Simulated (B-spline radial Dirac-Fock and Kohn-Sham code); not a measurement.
# Magnetic form factor of the 5f shell of Cf

System: neutral californium, [Rn] 5f9 6d1 7s2 (not the ground configuration).

Model: Dirac-Fock densities. Program: an atomic code on a B-spline grid. ⟨j_K⟩ is the integral of the 5f radial density with the spherical Bessel function j_K(4πsr), s = sin θ/λ.

```tsv
s (Å⁻¹)	⟨j0⟩	⟨j2⟩	⟨j4⟩	⟨j6⟩
0	1.0000	0.0000	0.0000	0.0000
0.05	0.9721	0.0111	0.0001	0.0000
0.1	0.8941	0.0411	0.0009	0.0000
0.15	0.7802	0.0823	0.0040	0.0002
0.2	0.6481	0.1255	0.0104	0.0007
0.25	0.5135	0.1634	0.0203	0.0021
0.3	0.3881	0.1915	0.0331	0.0045
0.35	0.2787	0.2082	0.0474	0.0082
0.4	0.1882	0.2138	0.0619	0.0130
0.45	0.1171	0.2098	0.0755	0.0188
0.5	0.0637	0.1984	0.0872	0.0253
0.6	0.0009	0.1618	0.1028	0.0388
0.7	-0.0211	0.1187	0.1076	0.0509
0.8	-0.0206	0.0786	0.1032	0.0600
0.9	-0.0101	0.0463	0.0923	0.0653
1	0.0026	0.0228	0.0779	0.0668
1.1	0.0134	0.0077	0.0623	0.0650
1.2	0.0210	-0.0006	0.0474	0.0607
1.4	0.0262	-0.0042	0.0231	0.0475
1.6	0.0225	0.0004	0.0079	0.0329
```

Radial moments of the shell: ⟨r²⟩ = 1.541, ⟨r⁴⟩ = 5.009, ⟨r⁶⟩ = 33.49 in powers of bohr.

Values without a named source are computed, but for edge energies of neutral atoms, which are taken from tables.
